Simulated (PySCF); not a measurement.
Electric field gradients and quadrupole coupling constants

C2H6O2Si.
Z-matrix (Å and degrees, PBE0-D3(BJ)/def2-SVP geometry), rows numbered from 1:
```
C 
Si  1  1.8608
O   2  1.7267  1  104.12
C   3  1.3274  2  119.26  1   179.50
O   4  1.1994  3  124.66  2     0.47
H   1  1.1012  2  110.39  3   178.00
H   1  1.1004  2  110.89  3   -62.07
H   1  1.1005  2  110.75  3    58.20
H   2  1.4884  1  112.05  3  -117.28
H   2  1.4884  1  112.03  3   117.27
H   4  1.1107  3  111.17  2  -179.50
```

Field gradients from the PBE0/pcSseg-1 density (PySCF, non-relativistic), principal values in atomic units, ordered |Vxx| ≤ |Vyy| ≤ |Vzz|:

| atom | Vxx | Vyy | Vzz |
| --- | --- | --- | --- |
| O3 | -0.6046 | -0.7078 | 1.3124 |
| O5 | 0.5573 | 1.0400 | -1.5974 |

Question: Find the asymmetry η = (Vxx − Vyy)/Vzz and the couplings χ = eQV/h (234.96 MHz × Q in barn × V in au), with Q(17O) = −0.0256 b.

Answer: 
| atom | environment | nucleus | η | χzz (MHz) | χxx (MHz) | χyy (MHz) |
| --- | --- | --- | --- | --- | --- | --- |
| O3 | oxygen singly bound to a carbonyl carbon | 17O | 0.08 | -7.89 | 3.64 | 4.26 |
| O5 | carbonyl oxygen | 17O | 0.30 | 9.61 | -3.35 | -6.26 |

Question: What is Vzz at O5 in SI units (1 au = 9.71736 × 10²¹ V/m²)?

Answer: -1.5974 au = -15.522 × 10²¹ V/m².

Were the hydrogens deuterons (Q(2H) = 0.00286 b), χzz would run from 94 kHz (H10 and H9) to 200 kHz (H7, H8 and H6).

Geometry: PBE0-D3(BJ)/def2-SVP, one conformer, isolated molecule. With a basis this small, the couplings can be 20 % off.

Time and hardware: the PBE0/pcSseg-1 NMR shielding run behind this (11 atoms in its input) took 13 s of wall time on one thread (processor not recorded).
